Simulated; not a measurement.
Gas-phase electronic energies from the program, PBE0-D4/def2-TZVP geometries. CCSD(T)/CBS adds triple-zeta CCSD(T) − MP2 to the extrapolated MP2 energy (def2 sets, frozen cores). DFT in def2-TZVPP. Each species was taken in one conformer, which may not be the lowest. Close contacts that the SMILES don't draw, and that count in the energies: Al···S 2.49 Å in `CSC[CH2][AlH2]`.

Consider the formal exchange of groups at the Al–O bond: `C[Si](F)(Cl)[O][AlH2]` + `CCCCSC` → `CSC[CH2][AlH2]` + `CCO[Si](C)(F)Cl`.

`C[Si](F)(Cl)[O][AlH2]`:

Cartesian coordinates in Å:
```
C 0.165 1.467 1.331
Si -0.408 -0.151 0.673
F -0.047 -1.300 1.713
Cl -2.452 -0.164 0.495
O 0.250 -0.515 -0.743
Al 0.472 -1.349 -2.202
H 1.251 1.459 1.452
H -0.099 2.274 0.644
H -0.292 1.674 2.300
H 1.567 -0.767 -3.176
H -0.408 -2.627 -2.487
```

`CCCCSC`:

Cartesian coordinates in Å:
```
C 0.122 0.284 2.585
C -0.414 0.678 1.221
C 0.610 0.501 0.114
C 0.097 0.862 -1.270
S -1.246 -0.169 -1.901
C -0.366 -1.709 -2.186
H 0.423 -0.767 2.601
H 0.998 0.880 2.856
H -0.629 0.425 3.366
H -1.303 0.086 0.981
H -0.742 1.724 1.240
H 1.487 1.127 0.324
H 0.977 -0.532 0.114
H -0.314 1.876 -1.269
H 0.909 0.848 -2.003
H -1.074 -2.396 -2.651
H -0.010 -2.158 -1.257
H 0.475 -1.559 -2.867
```

`CSC[CH2][AlH2]`:

Z-matrix (Å, degrees):
```
C
S 1 1.797
H 1 1.090 2 107.1
H 1 1.090 2 109.9 3 -118.4
H 1 1.090 2 110.2 3 119.1
C 2 1.836 1 103.9 3 -174.2
Al 2 2.493 1 109.6 3 -96.9
C 6 1.527 2 104.4 1 135.5
H 6 1.093 2 109.1 1 -99.0
H 6 1.092 2 106.1 1 18.0
H 7 1.604 2 99.3 1 -8.7
H 7 1.593 2 112.9 1 119.3
H 8 1.094 6 110.4 2 80.9
H 8 1.092 6 111.1 2 -159.9
```

`CCO[Si](C)(F)Cl`:

```xyz
15

C     1.673   -1.093   -1.359
C     0.178   -0.908   -1.299
O    -0.144    0.234   -0.514
Si   -0.977    0.261    0.868
C    -0.913    1.941    1.603
F    -2.488   -0.168    0.603
Cl   -0.246   -1.163    2.153
H     2.078   -1.286   -0.364
H     2.154   -0.199   -1.761
H     1.923   -1.939   -2.004
H    -0.302   -1.803   -0.889
H    -0.235   -0.741   -2.298
H     0.117    2.216    1.834
H    -1.320    2.672    0.902
H    -1.498    1.978    2.524
```

```json
{"species": "`C[Si](F)(Cl)[O][AlH2]`", "r2SCAN-D4 energy (Eh)": "-1208.49605"}
{"species": "`CCCCSC`", "r2SCAN-D4 energy (Eh)": "-595.88680"}
{"species": "`CSC[CH2][AlH2]`", "r2SCAN-D4 energy (Eh)": "-760.28689"}
{"species": "`CCO[Si](C)(F)Cl`", "r2SCAN-D4 energy (Eh)": "-1044.03359"}
```

(1) Work out ΔE.

Largest T1 diagnostic among the species: 0.011.

Results:

(1) ΔE = (-760.28689) + (-1044.03359) − (-1208.49605) − (-595.88680) = 0.06237 Eh = +163.8 kJ/mol. CCSD(T)/CBS gives +177.5 kJ/mol.

In def2-TZVPP, CCSD(T) changes the Hartree–Fock value by −21.5 kJ/mol (the triples alone add −5.4 kJ/mol) and MP2 changes it by −15.8 kJ/mol. The D4 term adds −5.9 kJ/mol with B3LYP and −2.9 kJ/mol with PBE0; it sums over pairs of atoms, weighted by their polarisabilities, and B3LYP, whose exchange is more repulsive, gets the larger term. From PBE to PBE0 (25 % exact exchange), in def2-TZVPP and without D4, ΔE moves by +7.1 kJ/mol.

B3LYP here is the variant with VWN-RPA as its local correlation; programs differ in this.

Wall times of runs on species here (11 to 18 atoms): PBE0-D4/def2-TZVPP single point (4 runs), 2.9 to 6 s each on 2 to 4 threads, plus one NVIDIA H100 GPU for 2 of the runs; r2SCAN-D4/def2-TZVPP single point (4 runs), 3.2 to 8 s each on 2 to 4 threads, plus one NVIDIA H100 GPU for 2 of the runs; PBE0-D4/def2-TZVP relaxation (4 runs), 18 s to 4.5 min each on 2 to 4 threads, plus one NVIDIA H100 GPU for 2 of the runs; CCSD(T)/def2-TZVPP single point (4 runs), 10 s to 15 min each on 2 to 4 threads, plus one NVIDIA H100 GPU for 2 of the runs. They ran on various AMD EPYC and Arm Neoverse processors. The hosts and some GPUs were shared, and the program was a development build.
